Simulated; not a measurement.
Basis sets compared for trans-[MnF2(acac)2]- (C₁₀H₁₄F₂MnO₄⁻). The state is a quintet with charge -1. Geometry PBE-D4/def2-SVP. The program on 2 threads of AMD EPYC 7R13 on a shared host and a share (18 GiB) of an NVIDIA H100 80GB HBM3; times are rough, and most runs start from earlier orbitals.

```xyz
31

C     1.615   -1.607   -1.727
C     1.397   -2.841   -2.594
C     1.995   -0.393   -2.354
C     2.174    0.832   -1.662
C     2.522    2.079   -2.464
C    -1.272    1.519    2.063
C    -1.791    2.943    2.212
C    -2.192    0.444    2.161
C    -1.839   -0.918    1.987
C    -2.938   -1.972    2.056
F     1.999   -0.517    1.950
F    -0.520    0.135   -0.507
Mn    0.751   -0.194    0.732
O     1.411   -1.769   -0.484
O     2.051    1.001   -0.410
O    -0.027    1.411    1.835
O    -0.672   -1.358    1.754
H     1.765   -2.719   -3.632
H     1.890   -3.716   -2.122
H     0.309   -3.065   -2.624
H     2.132   -0.396   -3.445
H     2.826    1.860   -3.507
H     3.328    2.639   -1.947
H     1.632    2.746   -2.484
H    -2.830    2.993    2.593
H    -1.118    3.514    2.883
H    -1.749    3.440    1.219
H    -3.247    0.684    2.357
H    -3.892   -1.585    2.467
H    -2.588   -2.832    2.664
H    -3.121   -2.359    1.030
```

Single mean-field runs in def2-TZVP are fitted with def2-universal-jkfit. At PBE-D4/def2-SVP the highest occupied level of the charge -1 quintet lies above zero (up to 0.06 eV). The electron is either unbound and held by the finite basis, or the level is raised by self-interaction error.

```csv
level,functions,energy (Eh),HOMO (eV),LUMO (eV),wall time
PBE-D4/def2-SVP,325,-2039.3208,0.06,1.42,8 s
PBE0-D4/def2-SVP,325,-2039.3572,-2.30,2.12,9 s
```

Question: Estimate the rows for PBE-D4/def2-TZVP (with forces), PBE0-D4/def2-TZVP.

Answer: 
```
                         level  functions  energy (Eh)  HOMO (eV)  LUMO (eV)  wall time
PBE-D4/def2-TZVP (with forces)        625   -2040.5048      -0.20       1.05       12 s
             PBE0-D4/def2-TZVP        625   -2040.5275      -2.43       1.96        9 s
```
